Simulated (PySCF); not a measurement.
Bonds: Sn1-C2 2.103 Å, Sn1-N6 2.007 Å, Sn1-N9 2.012 Å, Sn1-N12 2.011 Å, N6-C7 1.205 Å, C7-O8 1.167 Å, N9-C10 1.207 Å, C10-O11 1.167 Å, N12-C13 1.206 Å, C13-O14 1.167 Å. C2 carries H3, H4, H5.

[PySCF 2.14.0 with density-fitted response routines: B3LYP/pcSseg-1 (def2-TZVP on Sn) with gauge-including orbitals; geometry: PBE0-D3(BJ)/def2-SVP; scalar relativity only through the core potential; one conformer; no solvent; fast rotation and ring inversion assumed for equivalent nuclei]

Referencing at the same level of theory: ¹³C (σref 179.24) and ¹H (σref 31.38) against TMS; NH3 for ¹⁵N (σref 263.54); ¹⁷O (σref 334.04) vs H2O.

```json
{"atoms": "N6/N9/N12", "nucleus": "¹⁵N", "count": "3", "δ (ppm)": "51.4"}
{"atoms": "C2", "nucleus": "¹³C", "count": "1", "δ (ppm)": "-3.2"}
{"atoms": "O8/O11/O14", "nucleus": "¹⁷O", "count": "3", "δ (ppm)": "146.2"}
{"atoms": "C7/C10/C13", "nucleus": "¹³C", "count": "3", "δ (ppm)": "?"}
{"atoms": "H3/H4/H5", "nucleus": "¹H", "count": "3", "δ (ppm)": "?"}
```

Q: Complete the table.

A: 
- C7/C10/C13: 129.8 ppm, carbon bonded to N, O
- H3/H4/H5: 0.77 ppm, hydrogen on a carbon bonded to Sn

Sn is described by an effective core potential, so it has no shielding of its own here; spin–orbit effects on the atoms bonded to it, which can be large, are absent, and the values of these neighbours are rough. Shifts are as computed, not scaled to solution data. Of 1211 compounds with measured shifts, 218 miss one by over three times the rms of a fit or turn the order of signals round; such compounds aren't used in these exercises. Experimental scales use liquid or dissolved standards, which lie at an offset from isolated NH3 (liquid NH3: subtract about 20 ppm) and H2O (liquid H2O: subtract about 36 ppm).

The B3LYP/pcSseg-1 Sn:def2-TZVP NMR shielding run behind this (14 atoms in its input) took 95 s of wall time on one thread of AMD EPYC, with a peak memory of 1.2 GiB. The host was shared, so the time is rough.
